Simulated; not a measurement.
Values are calculated unless marked as measured or tabulated.
Species: Am+. Configuration: [Rn] 5f7 7s1 (the NIST ground configuration). Level of theory: Dirac Kohn-Sham, PBE, spin-unpolarised, spherical densities, finite nucleus; open shells fill j = l - 1/2 first; Fermi nuclear charge, rms radius 5.9048 fm (a radial shooting solver on a logarithmic mesh with Libxc functionals).

Unscreened Slater integrals over Kohn-Sham orbitals (hartree). Large and small components are both included. Empty in this configuration: 6d3/2.

F0(5f7/2,5f7/2): 0.66682
F2(5f7/2,5f7/2): 0.32023
F4(5f7/2,5f7/2): 0.20568
F6(5f7/2,5f7/2): 0.14983
F0(5f7/2,7s1/2): 0.30220
G3(5f7/2,7s1/2): 0.022599
F0(5f7/2,5f5/2): 0.67944
F2(5f7/2,5f5/2): 0.32716
F4(5f7/2,5f5/2): 0.21040
G2(5f7/2,5f5/2): 0.32673
G4(5f7/2,5f5/2): 0.21019
G6(5f7/2,5f5/2): 0.15322
F0(5f7/2,6p3/2): 0.54814
F2(5f7/2,6p3/2): 0.24310
G2(5f7/2,6p3/2): 0.16977
G4(5f7/2,6p3/2): 0.12257
F0(5f7/2,6d3/2): 0.38153
F2(5f7/2,6d3/2): 0.12421
G3(5f7/2,6d3/2): 0.060113
G5(5f7/2,6d3/2): 0.043829
F0(7s1/2,7s1/2): 0.24122
F0(7s1/2,5f5/2): 0.30344
G3(7s1/2,5f5/2): 0.020608
F0(7s1/2,6p3/2): 0.29396
G1(7s1/2,6p3/2): 0.036303
F0(7s1/2,6d3/2): 0.26383
G2(7s1/2,6d3/2): 0.10504
F0(5f5/2,5f5/2): 0.69265
F2(5f5/2,5f5/2): 0.33473
F4(5f5/2,5f5/2): 0.21563
F0(5f5/2,6p3/2): 0.55480
F2(5f5/2,6p3/2): 0.24242
G2(5f5/2,6p3/2): 0.16418
G4(5f5/2,6p3/2): 0.11937
F0(5f5/2,6d3/2): 0.38396
F2(5f5/2,6d3/2): 0.12110
G1(5f5/2,6d3/2): 0.080037
G3(5f5/2,6d3/2): 0.055991
F0(6p3/2,6p3/2): 0.49483
F2(6p3/2,6p3/2): 0.26941
F0(6p3/2,6d3/2): 0.36609
F2(6p3/2,6d3/2): 0.16719
G1(6p3/2,6d3/2): 0.18541
G3(6p3/2,6d3/2): 0.11430
F0(6d3/2,6d3/2): 0.30519
F2(6d3/2,6d3/2): 0.15634

Timing: the calculation behind this took 0.2 s of wall time on one thread (processor not recorded).
